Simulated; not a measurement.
`FC1([TeH])CO1`. Charge 0, multiplicity 1. Te takes the def2 core potential.

```xyz
8

F     0.823    1.275   -0.784
C     0.232    0.270   -0.098
Te    0.810    0.229    1.960
C    -1.074   -0.186   -0.551
O     0.147   -0.904   -0.802
H     2.326   -0.313    1.566
H    -1.763   -0.665    0.137
H    -1.500    0.294   -1.427
```

Problem. What are the harmonic wavenumbers in cm⁻¹ at PBE0-D4/def2-TZVP (finite differences of forces, unscaled)? (Best estimate.)

Solution. The calculation gave: 94, 228, 273, 285, 453, 563, 652, 837, 923, 1030, 1119, 1161, 1169, 1377, 1515, 2160, 3121, 3222.

Problem. Is this a minimum?

Solution. Yes, all 18 modes are real.

Problem. Give the ideal-gas thermochemistry at 298.15 K and 1 bar (rigid rotor, harmonic oscillator; point group C1, symmetry number 1).

Solution. Zero-point energy 120.7 kJ/mol; H(298) − E = 138.4 kJ/mol; entropy 334.6 J/(mol·K), of which translation 174.3, rotation 115.1, vibration 45.3; G(298) − E = 38.6 kJ/mol. Modes under 100 cm⁻¹ are hindered rotations or soft bends, so the harmonic entropy is rough.

Problem. And at 400, 500, 600, 800 and 1000 K?

Solution. 
```
T (K)  H − E (kJ/mol)  S (J/mol/K)  G − E (kJ/mol)
  400           148.1        362.6             3.1
  500           159.1        387.0           -34.4
  600           171.2        409.1           -74.2
  800           198.0        447.5          -160.0
 1000           227.2        480.0          -252.8
```

Problem. Rotational constants (cm⁻¹)?

Solution. 0.2153, 0.05256, 0.04679.

Wall-clock times of runs on this molecule (8 atoms): PBE0-D4/def2-TZVP relaxation, 38 s; PBE0-D4/def2-TZVP vibrational analysis, 2 min. They ran on 4 threads of Arm Neoverse V1. The hosts were shared, so the times are rough. The program was a development build.
